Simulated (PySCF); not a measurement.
Magnetic shielding above rings: a mixed set.

NICS = −σ at a ghost point: NICS(0) at the centroid of the ring atoms, NICS(1) 1 Å to either side along the normal of their mean plane, zz for the tensor component along that normal. Level: GIAO PBE0/pcSseg-1 (PySCF, non-relativistic, gas phase) on the GFN2-xTB geometries, one conformer each. Atom numbers follow the mapped SMILES.

Task: Order these rings by mean NICS(1)zz, lowest (most negative) first (ppm).
A. ring C3–C4–C5–P6–C7–P9 in `[CH3:1][S:2][c:3]1[cH:4][cH:5][p:6][c:7]([Cl:8])[p:9]1`
B. ring C6–C7–C8 in `[CH3:1][O:2][CH2:3][SiH2:4][CH2:5][CH:6]1[CH2:7][CH2:8]1`
C. ring P4–C6–C7 in `[CH3:1][N:2]([CH3:3])[P+:4]1([CH3:5])[CH:6]=[CH:7]1` (charge +1)
D. ring C5–C6–Si7–C8 in `[CH3:1][CH:2]([CH3:3])[O:4][CH:5]1[CH2:6][SiH2:7][CH2:8]1`
E. ring C6–O7–C8 in `[Cl:1][CH2:2][C@@H:3]1[CH2:4][CH2:5][C@H:6]2[O:7][C@@H:8]12`
F. ring C3–C4–C5–Si6–C7 in `[CH:1]#[C:2][C:3]1=[CH:4][CH2:5][SiH2:6][C@@H:7]1[F:8]`
G. ring C2–C3–C4–C7 in `[O:1]=[c:2]1[cH:3][c:4]([O:5][SiH3:6])[c:7]1=[O:8]`

Result: E (-25.0), B (-22.2), A (-20.6), C (-14.2), G (-3.1), F (-1.5), D (4.3).

```csv
SMILES,ring,NICS(0),NICS(1),NICS(1)zz,HOMA,rms pucker (Å),ring atoms with four or more neighbours
ClC[C@@H]1CC[C@H]2O[C@@H]12,3-membered ring with O; formal bonds all single,-48.8,-7.7,-25.0,–,0.00,2
COC[SiH2]CC1CC1,3-membered carbocycle; formal bonds all single,-44.3,-8.6,-22.2,–,0.00,3
CSc1ccpc(Cl)p1,6-membered ring with 2 P; formal bonds all aromatic,-6.3,-9.0,-20.6,0.83,0.00,0
CN(C)[P+]1(C)C=C1,"3-membered ring with P; formal bonds 1 double, 2 single",-18.2,-9.3,-14.2,–,0.00,1
O=c1cc(O[SiH3])c1=O,4-membered carbocycle; bonds drawn aromatic by RDKit's count,7.0,-4.0,-3.1,-1.81,0.00,0
C#CC1=CC[SiH2][C@@H]1F,"5-membered ring with Si; formal bonds 1 double, 4 single",-2.3,-3.3,-1.5,–,0.00,3
CC(C)OC1C[SiH2]C1,4-membered ring with Si; formal bonds all single,-1.0,-1.7,4.3,–,0.10,4
```

NICS(0) gives another order. The isotropic NICS(1) gives another order. HOMA uses Krygowski's 1993 parameters; it is left out where a ring has a four-coordinate atom, a triple bond, no multiple bond or a kind of bond without parameters. NICS(1) and NICS(1)zz are means over the two faces.

Cost: 7 timed runs behind this (PBE0/pcSseg-1 NMR shielding; inputs of 12 to 22 atoms) needed 30 s to 2.7 min of wall time each (median 70 s), on one thread of various AMD EPYC, Arm Neoverse and Intel Xeon processors (where recorded). Some machines were shared, so the times are rough.
